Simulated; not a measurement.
Polarisability of neutral thorium, [Rn] 6d2 7s2, at imaginary frequency. Calculated with a radial shooting solver on a logarithmic mesh with Libxc functionals: non-relativistic Kohn-Sham, LB94 model potential, spin-polarised, spherical densities, point nucleus; open shells are filled with parallel spins first (spin-orbit coupling, left out, can overturn this in heavy ions); relativity is left out, which matters for an element this heavy. Response by self-consistent Sternheimer equations with the Hartree and adiabatic LDA kernel.

w (hartree)  alpha1(iw) (bohr^3)
0.00266                    172.7
0.0143                     170.4
0.0360                     158.8
0.0697                     131.2
0.118                      93.86
0.186                      60.91
0.280                      38.35
0.413                      24.26
0.605                      15.38
0.892                      9.488
1.35                       5.492
2.12                       2.900
3.59                       1.350
6.94                      0.4924
17.5                      0.1115

Static values: alpha1 = 172.8 bohr^3 (25.60 angstrom^3; uncoupled 359.6). C6 = 3095, triple-dipole C9 = 374900 atomic units. One-pole (London) frequency 4 C6 / (3 alpha1^2) = 0.138 hartree, against 0.221 for minus the highest occupied eigenvalue. Recommended static value: 217 bohr^3 (Schwerdtfeger and Nagle, 2023 table).

Time and hardware: the calculation behind this took 2 s of wall time on one thread (processor not recorded).
